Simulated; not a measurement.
```yaml
crystal:
  periodic: [false, false, false]
  atoms:
    - {symbol: C, position_ang: [-2.065536, 0.941015, 0.711063]}
    - {symbol: O, position_ang: [-1.267115, -0.203357, 0.770379]}
    - {symbol: In, position_ang: [0.508869, -0.302668, -0.139335]}
    - {symbol: C, position_ang: [1.572468, -2.137629, 0.002527]}
    - {symbol: N, position_ang: [0.832542, 1.396540, -1.176283]}
    - {symbol: H, position_ang: [-2.316392, 1.238717, -0.318510]}
    - {symbol: H, position_ang: [-1.601949, 1.812560, 1.199567]}
    - {symbol: H, position_ang: [-3.011942, 0.748479, 1.231266]}
    - {symbol: H, position_ang: [0.973961, -2.849781, 0.568820]}
    - {symbol: H, position_ang: [2.525855, -1.983083, 0.507760]}
    - {symbol: H, position_ang: [1.764945, -2.535338, -0.994009]}
    - {symbol: H, position_ang: [1.767078, 1.652860, -1.454285]}
    - {symbol: H, position_ang: [0.317217, 2.221675, -0.908959]}
basis:
  gaussian: {orbitals: def2-TZVP, nuclear_model: gaussian}
hamiltonian: {xc: {name: BHLYP}}
scf: {lower_state_search: light}
output: {forces: true}
```

```sh
$ dft run in.yaml --threads 2 --pin off --events-out ev --progress --plain --max-ram 32768MiB --backend cpu
```

Shortened log:

```
Functional definition: BHLYP
1665 factors; their error is unknown
mean field evaluation 1: about -10899.2582 eV, gradient 8.2e1 eV
mean field evaluation 2: about -10892.4383 eV, gradient 9.9e1 eV
mean field evaluation 4: about -10912.2709 eV, gradient 4.3e0 eV
mean field evaluation 8: about -10912.3125 eV, gradient 1.1e-1 eV
mean field evaluation 16: about -10912.4173 eV, gradient 7.7e-4 eV
mean field -10912.41727973 eV, -401.0239383281 hartree, gradient 4.7e-5 eV, S^2 0.000000; 0 other end points of the search recorded, 0 dependent functions left out
reference -10912.41750259 eV, -401.0239465181 hartree; 28, 28 occupied and 194, 194 virtual orbitals, 1665 factors
Total energy: -10912.41750259 eV, -401.0239465181 hartree
Atom 0 at    -2.065536     0.941015     0.711063 Å, force    -0.192619     0.063679     0.071318 eV/Å
Atom 1 at    -1.267115    -0.203357     0.770379 Å, force     0.023960     0.292173    -0.125027 eV/Å
Atom 2 at     0.508869    -0.302668    -0.139335 Å, force    -0.168741     0.029920     0.025278 eV/Å
Atom 3 at     1.572468    -2.137629     0.002527 Å, force     0.173499    -0.277657     0.026336 eV/Å
Atom 4 at     0.832542     1.396540    -1.176283 Å, force     0.171233     0.342550     0.076742 eV/Å
Atom 5 at    -2.316392     1.238717    -0.318510 Å, force     0.090655    -0.106720     0.284403 eV/Å
Atom 6 at    -1.601949     1.812560     1.199567 Å, force    -0.107250    -0.263133    -0.135003 eV/Å
Atom 7 at    -3.011942     0.748479     1.231266 Å, force     0.266440     0.061413    -0.149208 eV/Å
Atom 8 at     0.973961    -2.849781     0.568820 Å, force     0.172724     0.176871    -0.152655 eV/Å
Atom 9 at     2.525855    -1.983083     0.507760 Å, force    -0.241209    -0.066310    -0.133293 eV/Å
Atom 10 at     1.764945    -2.535338    -0.994009 Å, force    -0.039361     0.086455     0.268357 eV/Å
Atom 11 at     1.767078     1.652860    -1.454285 Å, force    -0.349049    -0.063705     0.075357 eV/Å
Atom 12 at     0.317217     2.221675    -0.908959 Å, force     0.199717    -0.275536    -0.132606 eV/Å
Dipole moment:     0.486188     0.074777    -0.081791 e Å
```

Hardware: 2 threads of an AMD EPYC 7R13 on a shared host. Wall time 7.5 s, peak host memory 0.68 GiB.
